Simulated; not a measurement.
```yaml
crystal:
  periodic: [false, false, false]
  atoms:
    - {symbol: Ti, position_ang: [-0.001847, 0.002692, -0.968867]}
    - {symbol: C, position_ang: [0.002120, -0.002943, 1.069936]}
    - {symbol: H, position_ang: [-1.038790, 0.030758, 1.434777]}
    - {symbol: H, position_ang: [0.553706, 0.880755, 1.434038]}
    - {symbol: H, position_ang: [0.493569, -0.923365, 1.429163]}
    - {symbol: F, position_ang: [1.665295, -0.026564, -1.469813]}
    - {symbol: F, position_ang: [-0.810555, 1.463953, -1.460696]}
    - {symbol: F, position_ang: [-0.863478, -1.425295, -1.468537]}
basis:
  gaussian: {orbitals: "6-31G*", point_charges: [{charge: 2.00, position_ang: [5.742, -0.643, -0.437]}]}
hamiltonian: {xc: {name: HF}}
correlation: {method: mp2, electrons: outside_noble_gas}
scf: {omitted_lower_state_checks: [starts]}
```

```sh
$ dft run in.yaml --threads 4 --pin off --events-out ev --progress --plain --max-ram 3916MiB
```

It prints (some lines left out):

```
Functional definition: HF
987 factors; integrals over basis functions are off by at most 8.8e-4 eV
mean field evaluation 1: about -32277.1784 eV, gradient 6.6e1 eV
mean field evaluation 2: about -32277.2076 eV, gradient 6.6e1 eV
mean field evaluation 4: about -32285.8281 eV, gradient 4.8e0 eV
mean field evaluation 8: about -32285.9307 eV, gradient 9.2e-1 eV
mean field -32285.93714798 eV, -1186.4863059942 hartree, gradient 2.5e-6 eV, S^2 0.000000; 0 other end points of the search recorded, 0 dependent functions left out
13 core orbitals not correlated: weight in the atoms' cores, before any rotation towards them, 0.967 or more for the frozen orbitals, at most 0.025 for the correlated occupied ones
reference -32285.93714798 eV, -1186.4863059942 hartree; 16, 16 occupied and 73, 73 virtual orbitals, 987 factors
second order -21.43640693 eV of doubles, -0.00000000 eV of singles
Total energy: -32307.37355491 eV, -1187.2740794188 hartree
Checks for a lower state left out: starts
```

Run time 0.6 s (4 threads of Arm Neoverse V2 on a shared host).

The 6-31G sets use Cartesian d functions. Correlated methods freeze 13 core orbitals.
